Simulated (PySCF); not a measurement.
Computed with PBE0-D4/def2-TZVP // PBE0-D4/def2-SVP run with PySCF. All species are isolated molecules in the gas phase. One relaxed conformer stands for a flexible species; it need not be the lowest. Delta-SCF ions had no search for a lower state. Excitations are Tamm–Dancoff values on a coarser integration grid. The basis has no diffuse functions, so Rydberg states are missing or too high.

Reference species: [In(H)3(NH3)] (neutral, multiplicity 1).

```
Property                                 Result
--------------------------------------  -------
S1 excitation (TDA)                     5.59 eV
vertical ionisation energy (Delta-SCF)  9.50 eV
S1–T1 gap (TDA)                         0.27 eV
```

Changed species: [In(H)3(S(CH3)2)] (adduct with S(CH3)2; the reference has adduct with NH3).

**Question.** Predict the effect on the S1 excitation (TDA), vertical ionisation energy (Delta-SCF) and S1–T1 gap (TDA).

**Answer.** the S1 excitation (TDA) goes up by 0.32 eV, to 5.91 eV; the vertical ionisation energy (Delta-SCF) drops by 0.13 eV, to 9.37 eV; the S1–T1 gap (TDA) increases by 0.14 eV, to 0.41 eV.
